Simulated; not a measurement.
Species: Kr10+. Configuration: [Ar] 3d8 (the NIST ground configuration). Calculated with a radial shooting solver on a logarithmic mesh with Libxc functionals: scalar-relativistic Kohn-Sham, BLYP, spin-polarised, spherical densities, finite nucleus; open shells are filled with parallel spins first; Fermi nuclear charge, rms radius 4.1884 fm.

Unscreened Slater integrals over Kohn-Sham orbitals (eV). They are taken over the spin-up orbitals.

\begin{tabular}{lr}
integral & value \\ \hline
F0(3d,3d) & 48.635 \\
F2(3d,3d) & 23.908 \\
F4(3d,3d) & 15.178 \\
F0(3d,3p) & 47.539 \\
F2(3d,3p) & 23.061 \\
G1(3d,3p) & 27.256 \\
G3(3d,3p) & 17.222 \\
F0(3d,3s) & 47.678 \\
G2(3d,3s) & 20.815 \\
F0(3p,3p) & 47.074 \\
F2(3p,3p) & 23.730 \\
F0(3p,3s) & 47.181 \\
G1(3p,3s) & 31.194 \\
F0(3s,3s) & 47.351 \\
\end{tabular}

Derived for the open shells (J is the average intra-shell exchange parameter used in DFT+U). 3d: Racah B = F2/49 - 5 F4/441 = 0.3158 eV, C = 35 F4/441 = 1.205 eV, C/B = 3.81, F4/F2 = 0.635, J = (F2 + F4)/14 = 2.792 eV.

Cost: the run behind this took 0.15 s of wall time on one thread (processor not recorded).
